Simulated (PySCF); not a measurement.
# How methods differ on the ionisation energy of Lr²⁺

Lr²⁺ [Rn] 5f14 7s1 (2S) → Lr³⁺ [Rn] 5f14 (1S), as a difference of total energies. All numbers are calculated (PySCF 2.14, scalar relativity by spin-free X2C-1e, in cc-pVDZ-X2C (9s8p6d4f1g, 100 functions)). Correlated levels: valence: [Xe] 4f14 5d10 frozen; valence and next inner shell: [Kr] 4d10 4f14 frozen. The calculations carry no spin-orbit coupling.

**Question.** Order these methods by the ionisation energy they give, lowest first.
A. B2PLYP
B. M06-L
C. MP2 (valence and next inner shell)
D. LDA

**Answer.** B (20.698 eV), C (21.640 eV), A (21.752 eV), D (22.203 eV).

Errors of the correlated levels include the incompleteness of this basis and the frozen core.

For comparison: 21.8 ± 0.04 eV (theoretical estimate listed by NIST; NIST Atomic Spectra Database, ionization energies).
